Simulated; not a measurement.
Task: The mean radii <r> (bohr) of the occupied orbitals of an atom or ion are listed with their occupations. All-electron calculation, scalar-relativistic Kohn-Sham, LDA (Slater exchange, Perdew-Wang correlation), spin-polarised, spherical densities, finite nucleus; Fermi nuclear charge, rms radius of each element as measured or else 0.836 A^(1/3) + 0.57 fm. Program: a radial shooting solver on a logarithmic mesh with Libxc functionals.

| orbital | occ. | <r> |
|---|---|---|
| 1s up | 1 | 0.01070 |
| 1s down | 1 | 0.01070 |
| 2s up | 1 | 0.04486 |
| 2s down | 1 | 0.04486 |
| 2p up | 3 | 0.04412 |
| 2p down | 3 | 0.04412 |
| 3s up | 1 | 0.1166 |
| 3s down | 1 | 0.1166 |
| 3p up | 3 | 0.1247 |
| 3p down | 3 | 0.1247 |
| 3d up | 5 | 0.1146 |
| 3d down | 5 | 0.1146 |
| 4s up | 1 | 0.2491 |
| 4s down | 1 | 0.2491 |
| 4p up | 3 | 0.2759 |
| 4p down | 3 | 0.2759 |
| 4d up | 5 | 0.2848 |
| 4d down | 5 | 0.2848 |
| 4f up | 7 | 0.2721 |
| 4f down | 7 | 0.2720 |
| 5s up | 1 | 0.4962 |
| 5s down | 1 | 0.4962 |
| 5p up | 3 | 0.5695 |
| 5p down | 3 | 0.5694 |
| 5d up | 5 | 0.6492 |
| 5d down | 5 | 0.6488 |
| 6s up | 1 | 1.053 |
| 6s down | 1 | 1.048 |
| 6p up | 3 | 1.328 |
| 6p down | 3 | 1.315 |
| 5f up | 7 | 0.8323 |
| 5f down | 7 | 0.8262 |
| 7s up | 1 | 2.540 |
| 6d up | 4 | 1.962 |

Name the element and its charge. Open shells, if any, are filled with parallel spins first.

Result: Z = 107, bohrium, charge +2: Bh2+ in [Rn] 5f14 6d4 7s1. The 1s radius gives Z: for a bare nucleus <r> = (2 gamma + 1)/(2Z) with gamma = sqrt(1 - (Z/c)^2), 0.01051 bohr for Z = 107, and screening makes it slightly larger (0.01070 here). The occupations add up to 105, and the charge is Z minus that.

The run behind this took 0.29 s (wall time) on one thread (processor not recorded).
